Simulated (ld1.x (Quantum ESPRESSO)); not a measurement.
**Building the ultrasoft potential for Bk (Z = 97) (PBE, scalar-relativistic).**

ld1.x (Quantum ESPRESSO) 7.5 input, shortened:

```
&input
   title='Bk', zed=97., rel=1, dft='PBE', iswitch=3,
   config='[Rn] 5f8 6d1.5 7s1.5 7p0'
 /
 &inputp
   pseudotype=3, tm=.true., lloc=-1, rcloc=1.90,
   nlcc=.true.,
   which_augfun='PSQ', rmatch_augfun_nc=.true.
 /
6
6S  1  0   2.00   0.00  1.95  2.15  0.0
7S  2  0   1.50   0.00  1.95  2.15  0.0
6P  2  1   6.00   0.00  3.25  3.45  0.0
7P  3  1   0.00   0.00  3.25  3.45  0.0
6D  3  2   1.50   0.00  2.80  3.35  0.0
6D  3  2   0.00   0.25  2.80  3.35  0.0
 &test
   configts(1)='6s2 6p6 6d1.5 7s1.5 7p0'
 /
```

Calculated quality:

```
Configuration tests                       : test run stopped at test 4 of 7 (negative rho), 1 before it not solved; not counted: 6s2 6p6 6d1 7s0 7p0 (solver errors, printed error -627 eV)
Lowest eigenvalue of the overlap operator : -0.63 (p channel); it is negative, so in a basis up to 400 Ry S is not positive definite and the file is unfit for use
Density cutoff estimated by the generator : 84 Ry
```

The ghost test of this file was not conclusive. Its overlap operator is not positive definite in a basis up to 400 Ry (lowest eigenvalue p -0.63), so the file is unfit for use: the generalised eigenproblem breaks down once the basis is large enough, and its test numbers describe a broken file.

Generation and tests took about 2.8 s on one core of a shared server CPU.
